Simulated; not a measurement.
Results of a calculation; reference values are marked as such.
All-electron atom: Am V in [Rn] 5f4 7p1 (not the ground configuration). Code: a radial shooting solver on a logarithmic mesh with Libxc functionals. Model: scalar-relativistic Kohn-Sham, LDA (Slater exchange, Perdew-Wang correlation), spin-polarised, spherical densities, point nucleus; open shells are filled with parallel spins first (spin-orbit coupling, left out, can overturn this in heavy ions).

Radial electron density D(r) = 4 pi r^2 rho(r):

r (bohr)  D(r) (e/bohr)   spin D(r)
0.002538          74.96  -0.0000807
0.002979          86.60  -0.0000755
0.003467          98.00  -0.0000587
0.004069          109.8  -0.0000209
0.004737          120.1   0.0000444
0.005559          129.2    0.000159
0.006524          135.6    0.000343
0.007595          138.5    0.000607
0.008912          137.9     0.00101
0.01038           134.3     0.00154
0.01218           128.5     0.00227
0.01429           123.1     0.00319
0.01663           121.2     0.00418
0.01952           125.3     0.00521
0.02272           136.3     0.00595
0.02667           153.9     0.00612
0.03129           173.0     0.00528
0.03643           185.8     0.00342
0.04275           187.7    0.000899
0.04977           177.6   -0.000217
0.05841           160.8     0.00403
0.06854           149.8      0.0209
0.07979           153.5      0.0581
0.09364           169.5       0.132
0.1099            182.1       0.256
0.1279            175.5       0.430
0.1501            148.4       0.668
0.1748            121.8       0.908
0.2051            113.9        1.09
0.2407            125.6        1.07
0.2802            133.3       0.808
0.3288            118.7       0.359
0.3828            88.30      0.0269
0.4492            59.76       0.114
0.5271            46.87       0.830
0.6137            43.67        1.96
0.7201            39.09        3.22
0.8383            30.97        4.04
0.9838            22.34        4.23
1.155             16.53        3.72
1.344             12.85        2.78
1.577             9.193        1.67
1.836             5.718       0.837
2.155             2.861       0.415
2.529             1.303       0.379
2.944            0.7312       0.458
3.454            0.4975       0.444
4.022            0.3164       0.308
4.719            0.1437       0.143
5.538           0.04323      0.0432
6.447          0.008956     0.00896
7.566          0.001027     0.00103

D(r) has 4 maxima, at r = 0.00803, 0.0404, 0.113, 0.278 bohr, and minima at 0.0164, 0.0713, 0.199 bohr, inside which lie 1.83, 10.80, 30.13 electrons.

The run behind this took 0.51 s (wall time) on one thread (processor not recorded).
